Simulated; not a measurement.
# What each rung costs, and what it gives

Saddle point of CH7FN2Si, closed shell (CH₆N₂Si ([NH][C]([NH2])[SiH3]) + HF → CH₆N₂Si ([NH][C]([NH2])[SiH3]) + HF; bonds formed: H1–F7, N5–H6; bonds broken: H1–N2, H6–F7), PBE0-D4/def2-TZVP structure:

```
atom    x (Å)    y (Å)    z (Å)
  H1   0.9761  -1.3878  -1.1708
  N2   0.5309  -1.2285  -0.1684
  C3   0.0427  -0.0132  -0.0518
 Si4  -0.8253   0.5542   1.5395
  N5   0.1519   0.7744  -1.0995
  H6   0.6622   0.2620  -1.9360
  F7   1.2795  -0.8895  -2.4304
  H8   0.4925  -1.8666   0.6054
  H9  -2.2897   0.5041   1.3146
 H10  -0.4028   1.9442   1.8357
 H11  -0.4335  -0.3725   2.6285
 H12  -0.1847   1.7194  -1.0669
```

Barriers are electronic and count from the start structure reached by relaxing down the imaginary mode.

Computed with an electronic-structure code (basis: as named in each row); correlated methods freeze the cores. B3LYP uses VWN-RPA correlation. Extrapolation: Hartree–Fock as exp(−7.88 √X), correlation as X^−2.97.

Times are rough, for one single point on 8 threads of a shared host (Intel Xeon 6975P-C).

The estimate by CCSD(T) at an estimated basis limit (MP2 extrapolated from triple and quadruple zeta, plus CCSD(T) − MP2 in triple zeta) is 32.2 kJ/mol.

```csv
method,basis,time (s),barrier (kJ/mol),method less estimate
HF,STO-3G,under 1,138.9,106.7
PBE-D4,STO-3G,under 1,-21.4,-53.6
SPW92,def2-SVP,under 1,-0.6,-32.7
B3LYP-D4,6-31G,under 1,-4.5,-36.6
PBE-D4,def2-SVP,under 1,17.8,-14.4
PBE0-D4,def2-SVP,under 1,27.2,-5.0
SPW92,def2-TZVPP,under 1,-0.5,-32.6
PBE-D4,def2-TZVPP,under 1,18.1,-14.1
BLYP-D4,def2-TZVPP,under 1,22.6,-9.6
BHLYP-D4,def2-TZVPP,under 1,36.0,3.9
PBE0-D4,def2-TZVPP,under 1,26.2,-5.9
B3LYP-D4,def2-TZVPP,under 1,27.8,-4.3
wB97M-V,def2-SVP,1,32.6,0.4
CAM-B3LYP-D4,def2-TZVPP,1,25.8,-6.4
r2SCAN-D4,def2-TZVPP,1,21.9,-10.2
r2SCAN0-D4,def2-TZVPP,1,28.6,-3.5
CCSD(T),def2-SVP,2,44.0,11.9
B2PLYP,def2-TZVPP,2,30.7,-1.5
PBE-QIDH,def2-TZVPP,2,31.7,-0.4
wB97X-V,def2-TZVPP,2,30.2,-2.0
wB97M-V,def2-TZVPP,2,31.8,-0.4
B97M-V,def2-TZVPP,2,34.0,1.9
RPA on PBE,def2-TZVPP,2,36.7,4.5
MP2,def2-QZVPP,8,32.0,-0.2
CCSD(T),def2-TZVPP,24,36.9,4.7
```

All methods are single points on the PBE0-D4 structures; a negative value means that the method puts the saddle structure below the start.

T1 diagnostic: at most 0.016.

Labels in which every atom is bracketed show which atoms are joined, not bond orders.
